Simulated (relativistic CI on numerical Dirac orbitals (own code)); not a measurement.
Radial Dirac CI calculation of Lu XLVII: levels, rates and radial parameters.

Command:

```sh
python run_levels.py task.json out
```

Input:

```
atom Lu  Z=71  charge=46  electrons=25
nucleus A=175  rms_radius_fm=5.3700
hamiltonian dirac-coulomb  breit=on  qed=on  c_scale=1
orbitals kli  potential=per-configuration
slater_scale 1
correlation none
mixing on
configurations
  [Ar] 3d7
  [Ne] 3s2 3p5 3d8
  [Ne] 3s2 3p4 3d9
  [Ne] 3s 3p6 3d8
  [Ne] 3p6 3d9
  [Ne] 3s 3p5 3d9
  [Ar] 3d6 4s
  [Ar] 3d6 4p
  [Ne] 3s2 3p4 3d8 4s
  [Ar] 3d6 4d
  [Ne] 3s2 3p4 3d8 4p
  [Ne] 3s2 3p5 3d7 4s
  [Ar] 3d6 4f
  [Ne] 3s2 3p4 3d8 4d
  [Ne] 3s 3p5 3d8 4s
  [Ne] 3s2 3p5 3d7 4p
  [Ne] 3s 3p5 3d8 4p
  [Ne] 3s2 3p5 3d7 4d
  [Ar] 3d5 4s2
  [Ne] 3s 3p5 3d8 4d
end
```

Hardware: one thread of Neoverse-V1, on a shared host. Rates were computed among at most 500 levels.

Q: How large is the problem, and how long does it take?

A: 5957 determinants at the lowest M give 5957 levels; 142 SCF iterations in all; about 5.5 s of CPU and 0.27 GiB at the peak.
